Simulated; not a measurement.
Consider the redistribution: `C[BH][ZnH]` + `C=C[SiH2][AlH2]` → `CB[SiH2][AlH2]` + `C=[CH][ZnH]`.

Program: an electronic-structure code. Geometries: PBE0-D4/def2-TZVP. ΔE: electronic, gas phase. CBS: MP2 limit from def2 TZ/QZ plus the TZ coupled-cluster correction, frozen cores. DFT in def2-TZVPP. Scalar relativity is left out up to krypton. One conformer a species, not always the lowest.

CCSD(T)/CBS gives -14.8 kJ/mol.

Another level gave -11.9 kJ/mol. Which?
A. r2SCAN0-D4/def2-TZVPP
B. LDA (SPW92)/def2-TZVPP
C. HF/def2-TZVPP
D. CAM-B3LYP/def2-TZVPP

D. CAM-B3LYP -11.9, r2SCAN0-D4 -18.4, LDA (SPW92) -24.4, HF/def2-TZVPP -4.4 kJ/mol.

What do rigid-rotor, harmonic-oscillator terms from PBE0-D4/def2-TZVP frequencies (298.15 K, 1 bar) make of the CCSD(T)/CBS value? (Estimate.)

Computed: ΔZPE = -0.4 kJ/mol, ΔH = -14.7 kJ/mol, ΔS = 4 J/(mol·K), ΔG = -15.9 kJ/mol. Modes under 50 cm⁻¹ make the entropy rough.

Largest T1 diagnostic among the species: 0.015.

From BLYP to BHLYP (50 % exact exchange), in def2-TZVPP and without D4, ΔE moves by +5.6 kJ/mol. In def2-TZVPP, CCSD(T) changes the Hartree–Fock value by −13.5 kJ/mol (the triples alone add −2.6 kJ/mol) and MP2 by −13.8 kJ/mol. Leaving LDA and LC-ωPBE aside and taking each functional with its dispersion term where it has one, the values, not all of them listed here, spread over 10.8 kJ/mol, from PBE-D4 to BHLYP-D4. LDA lies −3.1 kJ/mol from PBE without D4.

Wall times of runs on species here (7 to 12 atoms): LC-wPBE/def2-TZVPP single point (4 runs), 2.7 to 4.7 s each; PBE0-D4/def2-TZVPP single point (4 runs), 3 to 5.5 s each; PBE0-D4/def2-TZVP relaxation (4 runs), 21 s to 2.1 min each; CCSD(T)/def2-TZVPP single point (2 runs), 7.4 to 11 min each. They ran on 2 threads of Arm Neoverse V1. The hosts were shared, so the times are rough. The program was a development build.
